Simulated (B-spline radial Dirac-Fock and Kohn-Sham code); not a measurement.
Subshell photoionisation cross sections of Cm⁺ against photon energy

System: curium as Cm⁺ in the configuration [Rn] 5f7 7s2.

Input of the calculation (task.json; shells as n, l, electrons):

```json
{"items": [{
  "Z": 96,
  "q": 1,
  "cfg": [[1, 0, 2], [2, 0, 2], [2, 1, 6], [3, 0, 2], [3, 1, 6], [3, 2, 10], [4, 0, 2], [4, 1, 6], [4, 2, 10], [4, 3, 14], [5, 0, 2], [5, 1, 6], [5, 2, 10], [5, 3, 7], [6, 0, 2], [6, 1, 6], [7, 0, 2]],
  "A": 247,
  "rrms": 5.8153,
  "do": ["binding", "quiet", "photo"],
  "hv": [42.5, 45.8, 73.3, 104.0, 165.0, 393.0, 1150.0, 2360.0, 3730.0, 4590.0, 15900.0, 16500.0, 16800.0, 22900.0, 25000.0, 26500.0, 43100.0, 44900.0, 66300.0, 70600.0, 93700.0, 116000.0, 153000.0, 156000.0]
}]}
```

Launch: `python xray_run.py task.json out`

These are calculated numbers from a B-spline atomic structure program; the model is the independent-particle Dirac-Slater model, thresholds from Dirac-Fock. Values are in kb per electron; a dash marks an energy below the computed threshold.

```csv
hν (eV),2p1/2,4f5/2,4f7/2,5p3/2,6p3/2
42.5,–,–,–,–,917
45.8,–,–,–,–,713
73.3,–,–,–,–,163
104,–,–,–,–,67.4
165,–,–,–,–,29.3
393,–,–,–,48.0,9.40
1150,–,115,112,13.1,2.19
2360,–,16.6,15.7,4.21,0.696
3730,–,3.84,3.56,1.89,0.309
4590,–,1.88,1.73,1.29,0.209
15900,–,0.0155,0.0136,0.0909,0.0147
16500,–,0.0133,0.0116,0.0832,0.0134
16800,–,0.0123,0.0108,0.0797,0.0129
22900,–,0.00329,0.00283,0.0370,0.00598
25000,3.75,0.00225,0.00193,0.0296,0.00478
26500,3.26,0.00175,0.00149,0.0255,0.00412
43100,0.950,0.000203,0.000169,0.00692,0.00112
44900,0.853,0.000169,0.000140,0.00618,0.000999
66300,0.298,2.94e-05,2.37e-05,0.00204,0.000330
70600,0.251,2.22e-05,1.78e-05,0.00170,0.000275
93700,0.114,6.26e-06,4.90e-06,0.000738,0.000120
116000,0.0629,2.43e-06,1.87e-06,0.000390,6.32e-05
153000,0.0289,7.23e-07,5.46e-07,0.000169,2.75e-05
156000,0.0274,6.65e-07,5.02e-07,0.000160,2.59e-05
```

At 156000 eV the multipoles beyond E1 give 40.1 % of 2p1/2, 82.2 % of 4f5/2, 80.9 % of 4f7/2, 44.0 % of 5p3/2, 44.0 % of 6p3/2.

Run: 17 s of CPU time on 1 thread of Intel(R) Xeon(R) Platinum 8259CL CPU @ 2.50GHz (shared host), peak memory 0.49 GiB.
